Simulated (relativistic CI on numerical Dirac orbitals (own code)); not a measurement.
**Sensitivity of the levels of Th II to α and to the nuclear radius**

Calculated at this level of theory: Dirac-Coulomb-Breit CI, orbitals from a KLI potential per configuration, valence Slater integrals scaled by 0.85, P86 correlation energy added to each configuration, derivatives by finite differences, QED left out (own radial code, finite nucleus).

Configurations in the expansion (outside the closed core [Rn]): 6d 7s2, 6d2 7s, 7s2 5f, 6d 7s 5f, 6d3, 6d 7s 7p, 7s 5f 7p, 7s 5f2. Levels of other configurations are missing.

With x = (α/α₀)² − 1 an excitation energy changes as ω = ω₀ + qx; K = 2q/ω₀ is the relative enhancement. Terms are leading LS components, so labels can repeat. The field-shift factor is F = δν/δ⟨r²⟩ for the transition from the lowest level.

Lowest level 6d2 7s 4F_3/2.

| Level | ω₀ (cm⁻¹) | q (cm⁻¹) | K | F (GHz/fm²) |
| --- | --- | --- | --- | --- |
| 6d2 7s 4F_5/2 | 1252.8 | 3680 | 5.87 | -8.15 |
| 6d2 7s 4F_3/2 | 1643.0 | -5173 | -6.3 | 16.5 |
| 6d2 7s 4F_7/2 | 3084.8 | 5869 | 3.81 | -10.2 |
| 6d 7s2 2D_5/2 | 3185.4 | -3146 | -1.98 | 15.4 |
| 6d2 7s 4F_9/2 | 4770.4 | 6559 | 2.75 | -8.6 |
| 6d2 7s 4P_1/2 | 6160.0 | 7773 | 2.52 | -16.7 |
| 6d2 7s 4P_3/2 | 7082.1 | 7455 | 2.11 | -13.3 |
| 6d2 7s 2P_1/2 | 7438.6 | 17380 | 4.67 | -42.2 |
| 6d2 7s 4P_5/2 | 8068.2 | 5002 | 1.24 | -4.54 |
| 6d3 2P_3/2 | 8114.7 | 15360 | 3.79 | -37.5 |
| 6d3 4F_3/2 | 8864.7 | 32100 | 7.24 | -87.8 |
| 6d 7s 5f 4H°_7/2 | 9175.9 | 40110 | 8.74 | -50.4 |
| 6d3 4F_5/2 | 9758.5 | 30750 | 6.3 | -83.3 |

For a near-neutral ion this model can misplace configurations by up to about 10,000 cm⁻¹ (more where the count of f electrons changes) and terms by 10 to 25 % of their spread. Rates follow the energies as ν³ (E1, M1) or ν⁵ (E2), so they and the lifetimes can be off by large factors. The fine structure of a lone outer electron comes out too small, for d and f at times inverted, and misplaced configurations move strength between like terms. The computed lowest level isn't the tabulated ground level, which NIST ASD gives as 6d 7s2 2D3/2.
